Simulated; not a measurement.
C2H5FNSi, SMILES `C=C[Si](N)F` radical at its PBE0-D4/def2-TZVP geometry, where that method's forces vanish. Total charge 0; spin multiplicity 2.

```json
{"atom": "C1", "x (Å)": "0.3488", "y (Å)": "1.6438", "z (Å)": "0.0358"}
{"atom": "C2", "x (Å)": "1.0977", "y (Å)": "0.5521", "z (Å)": "0.1878"}
{"atom": "Si3", "x (Å)": "0.4319", "y (Å)": "-1.1538", "z (Å)": "-0.1034"}
{"atom": "N4", "x (Å)": "-1.2571", "y (Å)": "-1.1324", "z (Å)": "-0.4085"}
{"atom": "F5", "x (Å)": "0.6007", "y (Å)": "-2.0382", "z (Å)": "1.2301"}
{"atom": "H6", "x (Å)": "-0.7133", "y (Å)": "1.5750", "z (Å)": "-0.1798"}
{"atom": "H7", "x (Å)": "0.7610", "y (Å)": "2.6447", "z (Å)": "0.1321"}
{"atom": "H8", "x (Å)": "2.1588", "y (Å)": "0.6653", "z (Å)": "0.4004"}
{"atom": "H9", "x (Å)": "-1.8265", "y (Å)": "-1.8365", "z (Å)": "0.0364"}
{"atom": "H10", "x (Å)": "-1.6019", "y (Å)": "-0.9200", "z (Å)": "-1.3310"}
```

Problem. For each bond, give half the difference of the two atoms' forces along it (eV/Å; positive pushes the atoms apart) under PBE-D4, r2SCAN-D4, B3LYP-D4, ωB97M-V in def2-TZVPP. (Estimate.)

Solution. The calculation gave: 
```csv
bond,length (Å),PBE-D4,r2SCAN-D4,B3LYP-D4,ωB97M-V
C1–C2,1.333,0.39,0.26,0.12,-0.03
C1–H6,1.086,0.02,-0.06,-0.08,-0.05
C1–H7,1.087,0.00,-0.08,-0.09,-0.05
C2–Si3,1.854,-0.21,-0.13,0.01,0.09
C2–H8,1.088,0.04,-0.03,-0.09,-0.08
Si3–N4,1.716,0.14,0.02,0.11,0.06
Si3–F5,1.609,0.55,0.05,0.20,0.17
N4–H9,1.009,0.19,0.01,-0.03,-0.03
N4–H10,1.007,0.19,0.02,-0.02,-0.02
```

B3LYP here is the variant with VWN-RPA as its local correlation; programs differ in this.

Computed with an electronic-structure code.

Wall-clock times of runs on this molecule (10 atoms): PBE-D4/def2-TZVPP single point, 4.7 s on 2 threads; PBE0-D4/def2-TZVPP single point, 7 s on 2 threads; B3LYP-D4/def2-TZVPP single point, 8.5 s on 2 threads; r2SCAN-D4/def2-TZVPP single point, 10 s on 2 threads; wB97M-V/def2-TZVPP single point, 19 s on 2 threads; PBE0-D4/def2-TZVP relaxation, 31 s on one NVIDIA H100 GPU, with 2 threads. The processor was AMD EPYC 7R13. The hosts and some GPUs were shared with other jobs. The program was a development build.
